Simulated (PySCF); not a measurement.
Cost against size for one kind of job: TDDFT PBE0/def2-SVPD, vertical, gas phase, core orbitals frozen in the response (PySCF); work: 6 singlets by full TDDFT, 2 Tamm–Dancoff triplets, polarisability. Hardware: one thread of an Arm Neoverse V1, shared host. Other jobs ran on the host; a repeat could differ by tens of per cent or more. Peak memory is the resident size of the whole Python process, interpreter and libraries included.

```json
{"species (SMILES)": "F[CH](F)[GeH3]", "atoms": "8", "electrons": "60", "basis functions": "136", "SCF cycles": "10", "wall time": "9.5 s", "peak memory": "0.67 GiB"}
{"species (SMILES)": "[SiH3]O[Si@@H](Br)CCl", "atoms": "12", "electrons": "100", "basis functions": "207", "SCF cycles": "11", "wall time": "32 s", "peak memory": "0.85 GiB"}
{"species (SMILES)": "[SiH3]C#C[SiH2]C(Cl)Cl", "atoms": "13", "electrons": "86", "basis functions": "210", "SCF cycles": "14", "wall time": "?", "peak memory": "?"}
{"species (SMILES)": "C=CC(=C)/C=C/C#N", "atoms": "15", "electrons": "56", "basis functions": "216", "SCF cycles": "15", "wall time": "?", "peak memory": "?"}
{"species (SMILES)": "C=Cc1ccccn1", "atoms": "15", "electrons": "56", "basis functions": "216", "SCF cycles": "14", "wall time": "?", "peak memory": "?"}
```

Task: Estimate the withheld figures.

Result: `[SiH3]C#C[SiH2]C(Cl)Cl`: 31 s, 0.84 GiB; `C=CC(=C)/C=C/C#N`: 36 s, 0.84 GiB; `C=Cc1ccccn1`: 31 s, 0.84 GiB.
